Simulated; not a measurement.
Results of a calculation; reference values are marked as such.
K V, configuration [Ne] 3s1 3p3 4p1 (not the ground configuration).

Code: a radial shooting solver on a logarithmic mesh with Libxc functionals. Model: non-relativistic Kohn-Sham, PBEsol, spin-polarised, spherical densities, point nucleus; open shells are filled with parallel spins first.

Energy parts (eV):
total: -16096.730
kinetic: 16081.970
electron-nucleus: -37192.473
Hartree: 5843.422
exchange-correlation: -829.649

Orbitals (lengths in bohr, moments of r in powers of bohr; <r^-3> diverges for s and p1/2; r(max) is where P^2 peaks):
orbital  occ.  eigenvalue (eV)      <r>  <r^-3>   r(max)      <r^4>
1s up       1        -3578.683  0.08162       -  0.05357  0.0002055
1s down     1        -3577.180  0.08161       -  0.05356  0.0002053
2s up       1        -425.1188   0.3894       -   0.3199    0.05737
2s down     1        -423.5429   0.3886       -   0.3202    0.05634
2p up       3        -355.4749   0.3500   153.2   0.2626    0.04812
2p down     3        -353.5399   0.3493   153.2   0.2631    0.04709
3s up       1         -99.6708    1.144       -    1.026      3.398
3p up       3         -81.6203    1.196   20.84    1.057      4.348
4p up       1         -31.7610    2.804   4.912    2.680      110.7

The highest occupied level is 4p up at -31.761 eV. Virial ratio -V/T = 2.00092. The electron density at the nucleus is 4521 e/bohr^3. Summed over all electrons, <r^2> = 16.58 bohr^2, which gives a Langevin (diamagnetic) susceptibility term of -13.1 x 10^-6 cm^3/mol. Spin moment in Bohr magnetons: 5. The density falls to 0.001 e/bohr^3 at r = 3.89 bohr.

Cost: the calculation behind this took 0.15 s of wall time on one thread of Intel Xeon Platinum 8259CL. The host was shared, so the time is rough.
